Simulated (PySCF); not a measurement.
C2H8BNO, singlet, at a GFN2-xTB geometry.

Here is a job for PySCF.
```python
from pyscf import gto, scf, dft, solvent

mol = gto.M(
    atom='''
B    -0.277451    0.140774    0.345590
C    -1.701410    0.009457    1.048737
H    -2.306710   -0.756838    0.575805
H    -2.252969    0.945363    0.997484
H    -1.603528   -0.244519    2.101467
O    -0.051275   -0.634691   -0.748977
C     1.150917   -0.622488   -1.471712
H     1.995908   -0.924109   -0.843366
H     1.048845   -1.333910   -2.293022
H     1.356663    0.370612   -1.885504
N     0.679658    1.031844    0.859357
H     1.594482    1.168802    0.467129
H     0.510112    1.603537    1.666222
''',
    basis='6-31g',
    charge=0,
    spin=0,
    verbose=4,
)

mf = dft.RKS(mol)
mf.xc = 'pbe'
mf = mf.PCM()
mf.with_solvent.method = 'IEF-PCM'
mf.with_solvent.eps = 2.3741
mf.with_solvent.r_probe = 0.5
mf.kernel()
mf.analyze()
```

Estimate the HOMO-LUMO gap that PBE/6-31G, IEF-PCM(toluene) (PySCF) returns for this input.

7.05 eV

Give the nuclear repulsion energy at the level PBE/6-31G, IEF-PCM(toluene).

174.0543 Eh

Estimate the total energy that PBE/6-31G, IEF-PCM(toluene) returns for this input.

-235.573271 Ha

What HOMO energy does PBE/6-31G, IEF-PCM(toluene) give?

-5.70 eV

What is the computed number of basis functions (PBE/6-31G, IEF-PCM(toluene))?

61

Predict the dipole moment from PBE/6-31G, IEF-PCM(toluene).

2.91 D

Roughly what does it cost on one core?

about 50 core-seconds (a rough figure).
